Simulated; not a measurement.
A made-up structure of C2HMgO, doublet:

O1  (1.414, -1.851, 1.647)
C2  (0.832, -1.089, 0.969)
C3  (0.194, -0.254, 0.226)
Mg4  (-0.801, 1.049, -0.933)
H5  (1.121, -1.889, 0.337)
(Å)

It is relaxed with PBE-D4/def2-SVP and then PBE0-D4/def2-TZVP. Atoms count as bonded within 1.22 times the sum of their covalent radii (H–H: 0.88 Å). The end point is not checked to be a true minimum.

Problem. Does its bonding change? (A judgement: the text doesn't fix the answer.)

Solution. The calculation gives: Yes. Formed: C3–H5; broken: C2–H5.

Where it ends: The first stage lowers the energy by 4.39 eV in 17 steps. It ends as C₂HMgO ([O][C][CH][Mg]):
```xyz
5
angstrom
O 1.2581 -1.2988 2.2687
C 0.9140 -1.1537 1.1630
C 0.4823 -0.8873 -0.0295
Mg -0.5589 0.8793 -0.3109
H 0.6640 -1.5740 -0.8461
```

Labels in which every atom is bracketed show which atoms are joined, not bond orders.

For scale, one of the runs: PBE0-D4/def2-TZVP relaxation, 131 basis functions, launched by `dft run in.yaml --threads 2 --pin off --events-out ev --progress --plain --max-ram 4352MiB`. The run took about 11 s on 2 CPU threads of an Intel Xeon 6975P-C (shared host).
